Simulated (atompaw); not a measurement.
Cutoff test, zirconium (Zr), PAW (atompaw)

- Element: zirconium (Zr)
- Generator: atompaw 4.2.0.5
- Type: PAW
- Functional: PBE
- Relativity: scalar-relativistic
- Frozen core: [Ar] 3d10 4s2
- Valence charge: 10
- Reference configuration: 4p6 4d2 5s0 5p0 (charge +2)
- Partial waves: 5s (bound, empty): rc 2.80 bohr; 5s channel at -0.65 Ry: rc 2.80 bohr; 4p (bound): rc 2.30 bohr; 5p (bound, empty): rc 2.80 bohr; 4d (bound): rc 1.75 bohr; 4d channel at -0.88 Ry: rc 1.75 bohr
- Local potential: troulliermartins scheme with l = 3 at 0 Ry, radius 2.15 bohr
- Core correction: smooth core density matched at 2.75 bohr
- Augmentation charge: besselshape compensation charge, radius 2.30 bohr; PAW radius 2.80 bohr; waves and projectors: custom rrkj vanderbiltortho

The pseudo-atom Hamiltonian at the reference potential is diagonalised in spherical Bessel functions j_l(qr) that vanish at 20 bohr, with q² up to the cutoff. All-electron valence levels (Ry): 5s -1.1787, 4p -3.4485, 5p -0.8575, 4d -1.2715.

**Question.** How do the lowest levels (Ry) of each channel move with the cutoff, and are there ghosts?

**Answer.**

| cutoff (Ry) | s #1 | s #2 | p #1 | p #2 | p #3 | d #1 | f #1 | f #2 | Σ f·Δε (mRy) |
| --- | --- | --- | --- | --- | --- | --- | --- | --- | --- |
| 8 | -5.9023 | -1.1785 | -3.1730 | -0.8573 | -0.3737 | -0.9516 | -0.3156 | -0.1760 | 2293.2 |
| 10 | -6.8533 | -1.1787 | -3.3843 | -0.8573 | -0.3738 | -1.0093 | -0.3164 | -0.1767 | 910.1 |
| 15 | -8.0075 | -1.1787 | -3.4479 | -0.8575 | -0.3738 | -1.1307 | -0.3179 | -0.1778 | 285.8 |
| 18 | -8.3371 | -1.1788 | -3.4481 | -0.8575 | -0.3739 | -1.2104 | -0.3183 | -0.1782 | 125.1 |
| 25 | -8.4490 | -1.1788 | -3.4484 | -0.8575 | -0.3740 | -1.2607 | -0.3190 | -0.1787 | 22.3 |
| 30 | -8.4635 | -1.1788 | -3.4485 | -0.8575 | -0.3740 | -1.2697 | -0.3192 | -0.1789 | 4.0 |
| 40 | -8.4670 | -1.1788 | -3.4485 | -0.8575 | -0.3740 | -1.2713 | -0.3193 | -0.1789 | 0.5 |
| 45 | -8.4671 | -1.1788 | -3.4485 | -0.8575 | -0.3740 | -1.2713 | -0.3193 | -0.1789 | 0.5 |
| 400 | -8.4690 | -1.1788 | -3.4486 | -0.8575 | -0.3740 | -1.2715 | -0.3193 | -0.1789 | 0.0 |

Result: ghost state, extra bound levels that the all-electron valence spectrum of the same l lacks: s at -115.2 eV (a true bound ghost makes a file unfit for plane-wave use); 10 mRy is reached at 30 Ry and 1 mRy at 35 Ry.

Cost: the atompaw run behind this took 2 s (wall time) on one thread (processor not recorded).
